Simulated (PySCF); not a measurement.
A series of related compounds: `InChI=1S/C6H7PS/c1-8-6-3-2-4-7-5-6/h2-5H,1H3`; SMILES CSc1ccc(C=O)pc1, C7H7OPS; `InChI=1S/C6H6ClPS/c1-9-5-3-2-4-8-6(5)7/h2-4H,1H3`; `CSc1ccc(C)pc1`, C7H9PS; SMILES S(C)C1=CP=C(C(F)(F)F)C=C1, C7H6F3PS; `CSc1cccpc1C=O`, C7H7OPS; SMILES c1(C#N)c(SC)cccp1, C7H6NPS.

How the numbers were obtained: coordinates at the GFN2-xTB level, GIAO PBE0/pcSseg-1 shieldings, in PySCF 2.14 (no relativistic terms, rapidly exchanging positions averaged, one conformer, no solvent).

Scale: ³³S (σref 503.73) vs CS2; ³¹P (σref 318.38) vs H3PO4 (reference shieldings calculated alike).

Question: How does the ³³S shift change along the series?

Answer: 
```
            compound             change  δ (ppm)  HOMO–LUMO gap (eV)
          CSc1cccpc1               base       42                4.81
     CSc1ccc(C=O)pc1  H replaced by CHO       46                4.33
        CSc1cccpc1Cl   H replaced by Cl       31                4.76
       CSc1ccc(C)pc1  H replaced by CH3       40                4.73
CSc1ccc(C(F)(F)F)pc1  H replaced by CF3       50                4.70
       CSc1cccpc1C=O  H replaced by CHO       17                4.25
       CSc1cccpc1C#N   H replaced by CN       56                4.45
```

Question: How does the ³¹P shift change along the series?

Answer: 
| compound | change | δ (ppm) | HOMO–LUMO gap (eV) |
| --- | --- | --- | --- |
| CSc1cccpc1 | base | 238.4 | 4.81 |
| CSc1ccc(C=O)pc1 | H replaced by CHO | 259.0 | 4.33 |
| CSc1cccpc1Cl | H replaced by Cl | 225.9 | 4.76 |
| CSc1ccc(C)pc1 | H replaced by CH3 | 232.0 | 4.73 |
| CSc1ccc(C(F)(F)F)pc1 | H replaced by CF3 | 232.0 | 4.70 |
| CSc1cccpc1C=O | H replaced by CHO | 274.8 | 4.25 |
| CSc1cccpc1C#N | H replaced by CN | 271.8 | 4.45 |

Time and hardware: 7 timed runs behind this (PBE0/pcSseg-1 NMR shielding; inputs of 15 to 18 atoms) took 46 s to 1.8 min of wall time each (median 53 s), on one thread of Arm Neoverse V1 or Arm Neoverse V2 (where recorded). Some hosts were shared with other jobs, which can slow a run.
